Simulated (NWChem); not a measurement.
System: BH4OCl; SMILES of its parts BCl.O

Excerpt of the output:

```
             Northwest Computational Chemistry Package (NWChem) 7.3.0
             --------------------------------------------------------

 CS  symmetry detected

                             Geometry "geometry" -> ""
                             -------------------------

 Output coordinates in angstroms (scale by  1.889725989 to convert to a.u.)

  No.       Tag          Charge          X              Y              Z
 ---- ---------------- ---------- -------------- -------------- --------------
    1 B                    5.0000     0.82922308    -0.43973870     0.00000000
    2 H                    1.0000     1.41436034    -0.64509097    -1.03909200
    3 H                    1.0000     1.41436034    -0.64509097     1.03909200
    4 Cl                  17.0000    -0.14180707     1.12756015     0.00000000
    5 O                    8.0000    -0.34352771    -1.60198541     0.00000000
    6 H                    1.0000    -0.90794710    -1.43188188    -0.77109000
    7 H                    1.0000    -0.90794710    -1.43188188     0.77109000

 Effective nuclear repulsion energy (a.u.)      97.6546189433

      Symmetry information
      --------------------

 Group name             Cs
 Group number              2
 Group order               2
 No. of unique centers     5

  xc_inp: hfexch multiplicative factor not found.

                                 NWChem DFT Module
                                 -----------------

 Summary of "ao basis" -> "ao basis" (spherical)
 ------------------------------------------------------------------------------
       Tag                 Description            Shells   Functions and Types
 ---------------- ------------------------------  ------  ---------------------
 B                          pcseg-2                 10       30   4s3p2d1f
 H                          pcseg-2                  6       14   3s2p1d
 Cl                         pcseg-2                 12       34   5s4p2d1f
 O                          pcseg-2                 10       30   4s3p2d1f

      Symmetry analysis of basis
      --------------------------

        a'         91
        a"         59

            General Information
            -------------------
          SCF calculation type: DFT
          Wavefunction type:  closed shell.
          No. of atoms     :     7
          No. of electrons :    34
           Alpha electrons :    17
            Beta electrons :    17
          Charge           :     0
          Spin multiplicity:     1
          Use of symmetry is: on ; symmetry adaption is: on
          Maximum number of iterations: 150
          AO basis - number of functions:   150
                     number of shells:    56
          Convergence on energy requested:  1.00D-06
          Convergence on density requested:  1.00D-05
          Convergence on gradient requested:  5.00D-04

              XC Information
              --------------
                     Hartree-Fock (Exact) Exchange  1.000

      Superposition of Atomic Density Guess
      -------------------------------------

 Sum of atomic energies:        -560.79073977

      Non-variational initial energy
      ------------------------------

 Total energy =    -561.811441
 1-e energy   =    -966.304082
 2-e energy   =     306.838022
 HOMO         =      -0.353158
 LUMO         =       0.031240

      Symmetry analysis of molecular orbitals - initial
      -------------------------------------------------

  Numbering of irreducible representations:

     1 a'          2 a"

  Orbital symmetries:

     1 a'          2 a'          3 a'          4 a'          5 a'
     6 a"          7 a'          8 a'          9 a'         10 a'
    11 a"         12 a'         13 a'         14 a"         15 a'
    16 a'         17 a"         18 a'         19 a'         20 a"
    21 a'         22 a'         23 a"         24 a'         25 a"
    26 a'         27 a'

     ---------------------------------------------
      Total Density - Mulliken Population Analysis
     ---------------------------------------------

    Atom       Charge   Shell Charges
 -----------   ------   -------------------------------------------------------
    1 B    5     4.66   2.00  0.53  0.42  0.06  0.78  0.74  0.03  0.01  0.08  0.00
    2 H    1     1.11   0.41  0.54  0.14  0.00  0.01  0.00
    3 H    1     1.11   0.41  0.54  0.14  0.00  0.01  0.00
    4 Cl  17    17.44   2.01  0.38  1.60  1.04  0.91  5.92  1.05  3.17  1.33  0.00  0.02  0.00
    5 O    8     8.42   2.00  0.63  0.80  0.21  2.05  2.14  0.59  0.00  0.01 -0.00
    6 H    1     0.63   0.31  0.22  0.02  0.02  0.05  0.01
    7 H    1     0.63   0.31  0.22  0.02  0.02  0.05  0.01

   convergence    iter        energy       DeltaE   RMS-Dens  Diis-err
 ---------------- ----- ----------------- --------- --------- ---------
 d= 0,ls=0.0,diis     1   -561.4110007990 -6.59D+02  3.31D-03  2.88D-01
 d= 0,ls=0.0,diis     2   -561.4528589222 -4.19D-02  8.19D-04  2.93D-02
 d= 0,ls=0.0,diis     3   -561.4563694585 -3.51D-03  3.05D-04  2.90D-03
 d= 0,ls=0.0,diis     4   -561.4568764770 -5.07D-04  8.92D-05  2.35D-04
 d= 0,ls=0.0,diis     5   -561.4569163085 -3.98D-05  4.00D-05  2.43D-05
  Resetting Diis
 d= 0,ls=0.0,diis     6   -561.4569219756 -5.67D-06  1.63D-05  2.44D-06
 d= 0,ls=0.0,diis     7   -561.4569226764 -7.01D-07  3.30D-06  2.01D-07

         Total DFT energy =     -561.456922676360
      One electron energy =     -968.725411345722
           Coulomb energy =      350.762910342934
    Exchange-Corr. energy =      -41.149040616921
 Nuclear repulsion energy =       97.654618943349

 Numeric. integr. density =        0.000000000000

                  Occupations of the irreducible representations
                  ----------------------------------------------

                     irrep           alpha         beta
                     --------     --------     --------
                     a'               13.0         13.0
                     a"                4.0          4.0

[...]
```

Level: Hartree-Fock/pcseg-2. The geometry was optimised at PBE0/def2-SVP.

Q: Reconstruct the input file.

A: Several could match; the one computed here: the input that was run:
```
start job
memory heap 200 mb stack 900 mb global 1100 mb
geometry units angstroms noautoz
  B      0.840554    -0.411776     0.000000
  H      1.424218    -0.621279    -1.039092
  H      1.424218    -0.621279     1.039092
  Cl    -0.119320     1.162380     0.000000
  O     -0.340422    -1.565664     0.000000
  H     -0.903619    -1.391556    -0.771090
  H     -0.903619    -1.391556     0.771090
end
basis spherical
  * library pcseg-2
end
dft
  xc hfexch
  iterations 150
  mulliken
end
task dft energy
```
